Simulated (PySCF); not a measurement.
**Telling isomers of C$_{7}$H$_{11}$P apart by NMR**

Isolated molecule, single conformer, non-relativistic Hamiltonian, fast rotation and ring inversion assumed for equivalent nuclei. GFN2-xTB geometry; shieldings: GIAO PBE0/pcSseg-1; PySCF.

References, each an isolated molecule treated in the same way: ¹H (31.72 ppm) and ¹³C (186.93 ppm) vs TMS. Splittings of carbon signals by F and P are missing where no couplings were computed. Where no couplings were computed, multiplicities follow the n + 1 count of equivalent neighbours, and m marks all less simple cases (inequivalent or close neighbours, rings, F or P nearby). Shifts are as computed. Against solution values, carbons near 30 ppm lie about +3 ppm off and those near 130 ppm about +5 ppm. Of 1211 compounds with measured shifts, 218 miss one by over three times the rms of a fit or turn the order of signals round; such compounds aren't used in these exercises.

(1) Tabulate the signals of `C/C=C\P1CC=CC1`, `CC1=C(C)P1C1CC1`, `CC=P1(C)C=CC=C1`, `C=C(C)P1CC=CC1` and their relative energies.

(2) What is the quickest way to tell C/C=C\P1CC=CC1 from CC1=C(C)P1C1CC1?

(3) What is the quickest way to tell C/C=C\P1CC=CC1 from C=C(C)P1CC=CC1?

(4) What is the quickest way to tell C/C=C\P1CC=CC1 from CC=P1(C)C=CC=C1?

Results:

(1) 
```json
{"SMILES": "C/C=C\\P1CC=CC1", "carbon types": "4×CH 2×CH2 1×CH3", "δC": "148.9, 140.6, 137.2, 39.6, 21.1", "δH": "6.54 (m, 1H), 6.26 (m, 1H), 6.13 (m, 2H), 2.51 (m, 4H), 2.21 (d, 3H)", "E rel. (kcal/mol)": "0.0"}
{"SMILES": "CC1=C(C)P1C1CC1", "carbon types": "2×C 1×CH 2×CH2 2×CH3", "δC": "133.7, 20.0, 15.0, 3.2", "δH": "2.52 (m, 6H), 0.41 (m, 2H), 0.16 (m, 2H), -0.54 (m, 1H)", "E rel. (kcal/mol)": "29.1"}
{"SMILES": "CC=P1(C)C=CC=C1", "carbon types": "5×CH 2×CH3", "δC": "145.5, 140.2, 28.5, 13.1, 12.9", "δH": "6.96 (m, 2H), 6.44 (m, 2H), 2.00 (m, 1H), 1.80 (m, 3H), 1.60 (m, 3H)", "E rel. (kcal/mol)": "40.1"}
{"SMILES": "C=C(C)P1CC=CC1", "carbon types": "1×C 2×CH 3×CH2 1×CH3", "δC": "157.8, 137.7, 135.1, 37.7, 23.6", "δH": "6.10 (m, 2H), 6.02 (m, 1H), 5.70 (m, 1H), 2.57 (m, 4H), 1.73 (m, 3H)", "E rel. (kcal/mol)": "0.7"}
```

Energies are electronic energies at PBE0/pcSseg-1 on these geometries, without zero-point or thermal terms, each for the one conformer computed, which needn't be the lowest.

(2) Count the carbon signals: 5 against 4. The first has an alkene CH at 148.9 ppm, the second a fully substituted alkene carbon (C) at 133.7 ppm. In the proton spectra the most deshielded non-exchanging signals are 6.54 (m, 1H) and 2.52 (m, 6H).

(3) Both give the same number of carbon signals, but DEPT or the intensities differ. The first has an alkene CH at 148.9 ppm, the second a fully substituted alkene carbon (C) at 157.8 ppm. In the proton spectra the most deshielded non-exchanging signals are 6.54 (m, 1H) and 6.10 (m, 2H).

(4) Both give the same number of carbon signals, but DEPT or the intensities differ. The first has an allylic sp3 CH2 bonded to P at 39.6 ppm, the second a carbon double-bonded to a heavier main-group atom (CH) at 28.5 ppm. Their most deshielded carbons lie at 148.9 and 145.5 ppm. In the proton spectra the most deshielded non-exchanging signals are 6.54 (m, 1H) and 6.96 (m, 2H).

Cost: 4 timed runs behind this (PBE0/pcSseg-1 NMR shielding; inputs of 19 atoms) took 25 s to 1.7 min of wall time each, on one thread of Arm Neoverse V1 or Arm Neoverse V2 (where recorded). Some hosts were shared, so the times are rough.
